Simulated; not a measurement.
Reactions of C$_{2}$H$_{4}$BN, SMILES `B1C=NC1`.

Program: an electronic-structure code. Geometries: PBE0-D4/def2-TZVP. ΔE: electronic, gas phase. CCSD(T)/CBS is the MP2 limit (def2-TZVPP, def2-QZVPP) plus CCSD(T) − MP2 in def2-TZVPP, frozen cores. This one scheme is used for every species, atoms too. DFT in def2-TZVPP. B3LYP here is the variant with VWN-RPA as its local correlation; programs differ in this. Open shells (•) are unrestricted, without spin–orbit coupling. Spin–orbit coupling would lower the free atoms: a little for B, C. Each species was taken in one conformer, which may not be the lowest. Close contacts that the SMILES don't draw, and that count in the energies: N···B 1.89 Å in `B1C=NC1`; N···B 1.93 Å in `BB1C=NC1`.

| reaction | ωB97M-V (kJ/mol) | B3LYP-D4 (kJ/mol) | CCSD(T)/CBS(def2) (kJ/mol) |
| --- | --- | --- | --- |
| `B1C=NC1` → B• + 2 C• + 4 H• + N• | 3203 | 3195 | 3165 |
| `B1C=NC1` → `CC1=NB1` | -108 | -109 | -98 |
| `B1C=NC1` → `BC1C=N1` | 70 | 62 | 70 |
| `B1C=NC1` → `BN=C=C` | -119 | -152 | -113 |
| `B1C=NC1` + `BNC(=O)S` → `BB1C=NC1` + `NC(=O)S` | 135 | 132 | 134 |
| `B1C=NC1` → `CB1C=N1` | -125 | -124 | -115 |
| `B1C=NC1` → `BC#CN` | -21 | -46 | -16 |

Largest T1 diagnostic: 0.017, for `BN=C=C`.

Wall-clock times of runs on species here (7 to 10 atoms): PBE0-D4/def2-TZVPP single point (9 runs), 1.6 to 3.7 s each; PBE0-D4/def2-TZVP vibrational analysis (9 runs), 57 s to 3.2 min each. They ran on 2 threads of various AMD EPYC, Arm Neoverse and Intel Xeon processors. The hosts were shared, and the program was a development build.
